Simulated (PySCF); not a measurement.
Input for PySCF:
```python
from pyscf import gto, scf, dft

mol = gto.M(
    atom='''
O    -1.36177222    0.59824745    0.03514722
Se    0.01589860   -0.31251358   -0.02617635
O     1.29420317    0.72993529    0.07610225
''',
    basis='def2-svpd',
    charge=-1,
    spin=1,
    verbose=4,
)

mf = dft.UKS(mol)
mf.xc = 'camb3lyp'
mf = mf.density_fit(auxbasis='def2-universal-jkfit')
mf.kernel()
```

**Question.** What does this run give for the HOMO energy, total energy, number of basis functions, nuclear repulsion energy?

**Answer.** 
The HOMO energy comes out as -1.22 eV and the total energy is -2551.6801 Eh. The number of basis functions comes out as 87 and the nuclear repulsion energy comes out as 186.9235 Eh.

These values belong to the state on which the SCF converged, which isn't shown to be the lowest.
